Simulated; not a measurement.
Consider the formal exchange of groups at a Zn–B bond: `F[B]([ZnH])CCl` + `CCO` → `O[CH2][ZnH]` + `CB(F)CCl`.

Calculated with an electronic-structure code (gas phase, PBE0-D4/def2-TZVP geometries, no zero-point term in ΔE). CCSD(T)/CBS adds triple-zeta CCSD(T) − MP2 to the extrapolated MP2 energy (def2 sets, frozen cores). Scalar relativity is left out up to krypton. One conformer a species, not always the lowest.

`F[B]([ZnH])CCl`:

Cartesian coordinates in Å:
```
F -1.410 1.194 -0.745
B -0.343 0.492 -0.365
Zn 1.025 -0.240 -1.775
C -0.278 0.136 1.177
Cl -0.731 -1.604 1.066
H 2.053 -0.786 -2.807
H 0.705 0.180 1.642
H -1.021 0.628 1.806
```

`CCO`:

```xyz
9

C     0.834   -0.286   -0.238
C    -0.642   -0.190    0.082
O    -0.957    0.925    0.891
H     1.047   -1.185   -0.822
H     1.425   -0.320    0.679
H     1.166    0.576   -0.826
H    -0.963   -1.064    0.652
H    -1.231   -0.177   -0.846
H    -0.679    1.720    0.428
```

`O[CH2][ZnH]`:

```xyz
7

O    -0.515   -0.561   -1.301
C     0.374   -0.464   -0.180
Zn   -0.299    0.749    1.227
H    -0.499    0.275   -1.771
H     1.394   -0.226   -0.508
H     0.428   -1.474    0.236
H    -0.883    1.701    2.297
```

`CB(F)CCl`:

```xyz
10

C    -0.266   -0.935    1.008
B    -0.530   -0.051   -0.245
F    -1.760    0.021   -0.747
C     0.584    0.790   -0.983
Cl    0.634    2.286    0.016
H    -0.020   -1.948    0.662
H    -1.143   -1.025    1.650
H     0.585   -0.588    1.596
H     0.331    1.090   -1.999
H     1.583    0.359   -0.957
```

| species | CCSD(T)/def2-TZVPP energy (Eh) |
| --- | --- |
| `F[B]([ZnH])CCl` | -2402.38815 |
| `CCO` | -154.80018 |
| `O[CH2][ZnH]` | -1893.79454 |
| `CB(F)CCl` | -663.40328 |

Work out ΔE.

ΔE = (-1893.79454) + (-663.40328) − (-2402.38815) − (-154.80018) = -0.00949 Eh = -0.26 eV. CCSD(T)/CBS gives -0.26 eV.

Largest T1 diagnostic among the species: 0.014.

In def2-TZVPP, CCSD(T) changes the Hartree–Fock value by −0.05 eV (the triples alone add +0.00 eV) and MP2 changes it by −0.10 eV.

Wall times of runs on species here (7 to 10 atoms): PBE0-D4/def2-TZVPP single point (4 runs), 2.1 to 3.6 s each on 2 to 4 threads; PBE0-D4/def2-TZVP relaxation (4 runs), 14 to 32 s each on 2 to 4 threads; CCSD(T)/def2-TZVPP single point (2 runs), 30 to 99 s each on 2 to 4 threads; PBE0-D4/def2-TZVP vibrational analysis (2 runs), 63 to 85 s each on 2 threads. They ran on Arm Neoverse V1 or Arm Neoverse V2 (where recorded). Some hosts were shared, and the program was a development build.
